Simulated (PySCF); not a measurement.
Here is a job for PySCF.
```python
from pyscf import gto, scf, mcscf
import numpy

mol = gto.Mole()
mol.atom = '''
    C     0.003052    0.002625    0.669260
    C    -0.003052   -0.002625   -0.669260
    Cl    0.002984    1.458141    1.570610
    Cl    0.011395   -1.445778    1.581959
    Cl   -0.002984   -1.458141   -1.570610
    Cl   -0.011395    1.445778   -1.581959
'''
mol.basis = 'sto-3g'
mol.charge = 0
mol.spin = 0
mol.verbose = 3
mol.build()

mf = scf.RHF(mol)
mf.kernel()
mc = mcscf.CASSCF(mf, 6, 4)
mc.fix_spin_(ss=0.0)
mc.kernel()
occ = numpy.linalg.eigvalsh(mc.fcisolver.make_rdm1(mc.ci, mc.ncas, mc.nelecas))[::-1]
ss = mc.fcisolver.spin_square(mc.ci, mc.ncas, mc.nelecas)[0]
print('natural occupations', occ.round(4), ' <S^2>', round(ss, 4))
```

### Question
What does this run give for the nuclear repulsion energy, SCF-reference Mulliken (on the basis functions themselves) charges in atom order, SCF-reference HOMO-LUMO gap, SCF-reference dipole moment, SCF-reference HOMO energy?

### Answer

```
Property                                                                                                                                 Value
--------------------------------------------------------------------------------  ------------------------------------------------------------
nuclear repulsion energy                                                                                                           494.7880 Eh
SCF-reference Mulliken (on the basis functions themselves) charges in atom order  C1 0.06, C2 0.06, Cl3 -0.03, Cl4 -0.03, Cl5 -0.03, Cl6 -0.03
SCF-reference HOMO-LUMO gap                                                                                                           14.56 eV
SCF-reference dipole moment                                                                                                             0.00 D
SCF-reference HOMO energy                                                                                                             -9.10 eV
```
